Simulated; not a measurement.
Program: an electronic-structure code. Geometries: PBE0-D4/def2-TZVP. ΔE: electronic, gas phase. CCSD(T)/CBS adds triple-zeta CCSD(T) − MP2 to the extrapolated MP2 energy (def2 sets, frozen cores). DFT in def2-TZVPP. B3LYP here is the variant with VWN-RPA as its local correlation; programs differ in this. For Se outer-core shells are correlated without core-valence functions, which leaves a few kJ/mol of doubt a bond. Scalar relativity is left out up to krypton. Each species was taken in one conformer, which may not be the lowest.

`OC(F)[SiH2]S` + `C[SeH]` → `C[Se]C(O)F` + `[SiH3]S`  (substitution at a C–Si bond)

`OC(F)[SiH2]S`:

```xyz
10

O     0.136    0.523    1.746
C     0.531    0.852    0.475
F    -0.297    1.858   -0.045
Si    0.416   -0.626   -0.736
S    -1.484   -1.532   -0.350
H    -0.633   -0.063    1.687
H     1.530    1.290    0.552
H     0.556   -0.177   -2.142
H     1.424   -1.658   -0.394
H    -2.179   -0.468   -0.793
```

`C[SeH]`:

Cartesian coordinates in Å:
```
C 0.133 -0.240 -0.472
Se 0.070 1.228 0.808
H 0.671 -1.087 -0.056
H 0.673 0.141 -1.338
H -0.872 -0.528 -0.774
H -0.675 0.485 1.832
```

`C[Se]C(O)F`:

```xyz
10

C     0.327   -0.414    1.586
Se   -1.140   -0.865    0.399
C    -0.566    0.294   -1.065
O     0.680   -0.075   -1.489
F    -1.488    0.137   -2.072
H     0.306    0.645    1.839
H     1.273   -0.684    1.121
H     0.181   -1.001    2.492
H    -0.611    1.345   -0.759
H     1.038    0.619   -2.054
```

`[SiH3]S`:

```xyz
6

Si    0.047    0.421   -0.315
S    -0.188   -1.644    0.183
H    -1.074    1.241    0.210
H     0.050    0.457   -1.797
H     1.325    0.967    0.208
H    -0.161   -1.442    1.511
```

| level | ΔE (kJ/mol) | difference from CCSD(T)/CBS |
| --- | --- | --- |
| PBE-D4 | 30.0 | 4.5 |
| r2SCAN-D4 | 28.1 | 2.6 |
| PBE0-D4 | 28.9 | 3.4 |
| B3LYP-D4 | 28.4 | 2.9 |
| B2PLYP | 25.6 | 0.1 |
| PBE | 29.0 | 3.5 |
| B3LYP | 26.9 | 1.4 |
| HF/def2-TZVPP | 21.0 | -4.5 |
| MP2/def2-TZVPP | 22.1 | -3.4 |
| SCS-MP2/def2-TZVPP | 21.0 | -4.5 |
| CCSD/def2-TZVPP | 24.1 | -1.4 |
| CCSD(T)/def2-TZVPP | 24.3 | -1.2 |
| SCS-MP2/def2-QZVPP | 21.9 | -3.6 |
| HF/CBS(def2) | 20.8 | -4.7 |
| MP2/CBS(def2) | 23.3 | -2.2 |
| CCSD/CBS(def2) | 25.3 | -0.2 |
| CCSD(T)/CBS | 25.5 | 0 |

Largest T1 diagnostic among the species: 0.012.

CCSD(T)/CBS has its own doubt, a few kJ/mol and more with outer-core shells, so smaller differences from it don't rank the levels.

Wall-clock times of runs on species here (6 to 10 atoms): PBE-D4/def2-TZVPP single point (4 runs), 1.5 to 3.2 s each on 2 to 4 threads; PBE0-D4/def2-TZVPP single point (4 runs), 1.5 to 6.5 s each on 2 to 4 threads; r2SCAN-D4/def2-TZVPP single point (4 runs), 2.9 to 6 s each on 2 to 4 threads; MP2/def2-QZVPP single point (4 runs), 5.5 to 36 s each on 2 to 4 threads; PBE0-D4/def2-TZVP vibrational analysis (2 runs), 28 to 43 s each on 2 threads; CCSD(T)/def2-TZVPP single point (4 runs), 8 s to 4.8 min each on 2 to 4 threads. The processor was Arm Neoverse V2 (where recorded). Some hosts were shared, so the times are rough. The program was a development build.
